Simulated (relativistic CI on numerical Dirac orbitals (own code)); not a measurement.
Forbidden transitions in Lr XCV

Calculated at this level of theory: Dirac-Coulomb-Breit CI, KLI orbitals optimised for each configuration, model QED (radiative potential, 1s self-energy scaled to tabulated hydrogen-like ionisation energies), unscaled Slater integrals (own radial code, finite nucleus).

Configurations in the expansion (outside the closed core 1s2): 2s2 2p5, 2s 2p6, 2s2 2p4 3s, 2s2 2p4 3p, 2s2 2p4 3d, 2p6 3s, 2p6 3p, 2s 2p5 3s, 2p6 3d, 2s 2p5 3p, 2s2 2p4 4s, 2s 2p5 3d, 2s2 2p4 4p, 2s2 2p4 4d, 2s2 2p4 4f, 2s2 2p3 3s2, 2s2 2p3 3s 3p, 2s2 2p4 5s, 2s2 2p3 3s 3d, 2s2 2p4 5p, 2s2 2p3 3p2, 2s2 2p4 5d, 2s2 2p4 5f, 2s2 2p4 5g, 2s2 2p3 3p 3d, 2s 2p5 4s, 2s 2p4 3s2, 2s2 2p3 3d2, 2s 2p5 4p, 2s 2p5 4d, 2s 2p5 4f, 2s 2p4 3s 3p, 2s 2p4 3s 3d, 2s 2p4 3p2, 2s 2p4 3p 3d, 2s 2p5 5s. Levels of other configurations are missing.

| λ vac (Å) | Lower | Upper | Type | A (s⁻¹) | E lower (10³ cm⁻¹) | E upper (10³ cm⁻¹) |
| --- | --- | --- | --- | --- | --- | --- |
| 0.3865 | 2s2 2p5 2P°_3/2 [1] | 2s2 2p4 4f 2F°_5/2 [221] | E2 | 2.84e+13 | 0 | 258721 |
| 0.3865 | 2s2 2p5 2P°_3/2 [1] | 2s2 2p4 4f 2D°_3/2 [219] | E2 | 3.59e+13 | 0 | 258706 |
| 0.3867 | 2s2 2p5 2P°_3/2 [1] | 2s2 2p4 4f 4G°_7/2 [214] | E2 | 2.65e+13 | 0 | 258578 |
| 0.4428 | 2s2 2p5 2P°_3/2 [1] | 2s2 2p4 5f 2F°_7/2 [163] | E2 | 1.32e+13 | 0 | 225829 |
| 0.4444 | 2s2 2p5 2P°_3/2 [1] | 2s2 2p4 5f 2D°_5/2 [151] | E2 | 3.71e+13 | 0 | 225000 |
| 0.4445 | 2s2 2p5 2P°_3/2 [1] | 2s2 2p4 5f 2F°_7/2 [148] | E2 | 3.04e+13 | 0 | 224994 |
| 0.4626 | 2s2 2p5 2P°_3/2 [1] | 2s 2p5 3d 2D°_5/2 [118] | E2 | 5.59e+13 | 0 | 216173 |
| 0.4628 | 2s2 2p5 2P°_3/2 [1] | 2s 2p5 3d 2F°_7/2 [117] | E2 | 7.81e+13 | 0 | 216056 |
| 0.4647 | 2s2 2p5 2P°_3/2 [1] | 2s 2p5 3d 2D°_3/2 [115] | E2 | 1.27e+14 | 0 | 215203 |
| 0.4651 | 2s2 2p5 2P°_3/2 [1] | 2s 2p5 3d 4D°_7/2 [114] | E2 | 4.72e+13 | 0 | 215022 |
| 0.4651 | 2s2 2p5 2P°_3/2 [1] | 2s 2p5 3d 2D°_5/2 [113] | E2 | 7.13e+13 | 0 | 215013 |
| 0.4698 | 2s2 2p5 2P°_3/2 [1] | 2s 2p5 3d 2D°_3/2 [111] | E2 | 5.05e+13 | 0 | 212844 |
| 0.4700 | 2s2 2p5 2P°_3/2 [1] | 2s 2p5 3d 2P°_1/2 [110] | E2 | 7.89e+13 | 0 | 212753 |
| 0.4701 | 2s2 2p5 2P°_3/2 [1] | 2s 2p5 3d 2F°_5/2 [109] | E2 | 3.54e+13 | 0 | 212743 |
| 0.4724 | 2s2 2p5 2P°_3/2 [1] | 2s 2p5 3d 4D°_5/2 [108] | E2 | 3.68e+13 | 0 | 211695 |
| 0.4726 | 2s2 2p5 2P°_3/2 [1] | 2s 2p5 3d 2F°_7/2 [106] | E2 | 7.40e+13 | 0 | 211586 |
| 0.4925 | 2s2 2p5 2P°_1/2 [2] | 2s2 2p4 4f 2F°_5/2 [223] | E2 | 4.63e+13 | 56207 | 259240 |
| 0.4935 | 2s2 2p5 2P°_3/2 [1] | 2s2 2p4 4f 2D°_5/2 [73] | E2 | 5.49e+13 | 0 | 202627 |
| 0.4935 | 2s2 2p5 2P°_3/2 [1] | 2s2 2p4 4f 2D°_3/2 [72] | E2 | 3.47e+13 | 0 | 202622 |
| 0.4935 | 2s2 2p5 2P°_3/2 [1] | 2s2 2p4 4f 2F°_7/2 [71] | E2 | 4.89e+13 | 0 | 202619 |

Terms are leading LS components. Brackets give the number of a level in order of energy, since labels repeat. The list gives strong lines, with weight on those to low levels, among the lowest 269 of 1520 levels, so that lines to higher ones, which can be the strongest, are missing. Levels whose partners in the same complex of configurations lie outside the list can be far off, and so can their lines. Rates are taken at the computed energies, electric ones in the length gauge.

At this charge energies of transitions that change n are usually good to better than 1 %, and those within a shell (Δn = 0) to a few per cent.

LS names give the leading component of a level, which can be under half, so a name can repeat, a term be missing and a line seem to break the LS rules.

Timing: the calculation behind this took 2.7 s of wall time on one thread (processor not recorded).
